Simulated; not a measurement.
The numbers below are computed, except where a source is named.
Li, configuration [He] 2s1 (the NIST ground configuration).

Code: a radial shooting solver on a logarithmic mesh with Libxc functionals. Model: non-relativistic Kohn-Sham, exchange-only LDA, spin-polarised, spherical densities, point nucleus; open shells are filled with parallel spins first.

Energy parts (eV):
total: -195.742
kinetic: 195.742
electron-nucleus: -458.733
Hartree: 108.211
exchange: -40.963

Orbitals (lengths in bohr, moments of r in powers of bohr):
| orbital | occ. | eigenvalue (eV) | <r> |
|---|---|---|---|
| 1s up | 1 | -49.3474 | 0.5924 |
| 1s down | 1 | -49.1050 | 0.5898 |
| 2s up | 1 | -2.7330 | 3.935 |

The highest occupied level is 2s up at -2.733 eV. The electron density at the nucleus is 13.47 e/bohr^3. The density falls to 0.001 e/bohr^3 at r = 4.16 bohr. Summed over all electrons, <r^2> = 19.41 bohr^2, which gives a Langevin (diamagnetic) susceptibility term of -15.4 x 10^-6 cm^3/mol. Spin moment in Bohr magnetons: 1. Virial ratio -V/T = 2.00000. The spin density at the nucleus is 0.2016 e/bohr^3 (1s -0.0092, 2s 0.2108), a Fermi contact field of 10.6 T.

Cost: the calculation behind this took 0.14 s (wall time) on one thread (processor not recorded).
